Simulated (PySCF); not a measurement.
Species: C₅H₁₂Se.
SMILES with atom numbers: `[CH3:1][CH2:2][Se:3][CH:4]([CH3:5])[CH3:6]` (hydrogens: H7, H8, H9 on C1; H10, H11 on C2; H12 on C4; H13, H14, H15 on C5; H16, H17, H18 on C6)

Vertical excitations from PySCF (density fitting, frozen core in the response, grid level 2 and gas phase unless stated; continuum runs use non-equilibrium linear response for the excitations) on a GFN2-xTB geometry. Reference run:

| settings | S1, eV (f) | S2, eV (f) | S3, eV (f) | S4, eV (f) | S5, eV (f) | S6, eV (f) | T1, eV (Tamm–Dancoff) | mean α (au) |
| --- | --- | --- | --- | --- | --- | --- | --- | --- |
| PBE0/def2-SVPD, full TDDFT, 6 singlets | 4.57 (0.000) | 5.52 (0.036) | 5.58 (0.014) | 6.16 (0.017) | 6.28 (0.008) | 6.40 (0.026) | 4.12 | 93.0 |

Question: What do these settings give: X3LYP/STO-3G, energy threshold 1e-11 Eh, full TDDFT, 25 singlets?

Answer: 
```csv
settings,"S1, eV (f)","S2, eV (f)","S3, eV (f)","S4, eV (f)","S5, eV (f)","S6, eV (f)","T1, eV (Tamm–Dancoff)",mean α (au)
"X3LYP/STO-3G, energy threshold 1e-11 Eh, full TDDFT, 25 singlets",6.50 (0.000),7.71 (0.016),9.93 (0.233),10.38 (0.009),11.88 (0.108),11.94 (0.108),–,38.3
```

S1 moves by +1.93 eV; functional and basis change together, so the shift can't be laid on one. States are counted by energy in each run and needn't keep their character from row to row.

Question: Give the leading configurations of S1 (H = HOMO, L = LUMO) and the HOMO–LUMO gap of each run.

Answer: 
```tsv
settings	S1 configurations (weight)	S1 (eV)	orbital gap (eV)	S1 − gap (eV)
PBE0/def2-SVPD, full TDDFT, 6 singlets	H→L 0.96	4.57	6.09	-1.52
X3LYP/STO-3G, energy threshold 1e-11 Eh, full TDDFT, 25 singlets	H→L 0.99	6.50	8.02	-1.52
```

 Relativistic effects, spin–orbit coupling among them, are left out although an element past zinc is present.

Conformer computed: `[CH3:1][CH2:2][Se:3][CH:4]([CH3:5])[CH3:6]`: C1–C2–Se3–C4 83°, C2–Se3–C4–C5 89°.

One conformer stands for the species.

Wall time of the runs with 18 atoms in the input: TDDFT X3LYP/STO-3G, 16 s; TDDFT PBE0/def2-SVPD, 85 s. They ran on one thread of AMD EPYC 7R43. This isn't a like-for-like benchmark. The hosts were shared with other jobs.
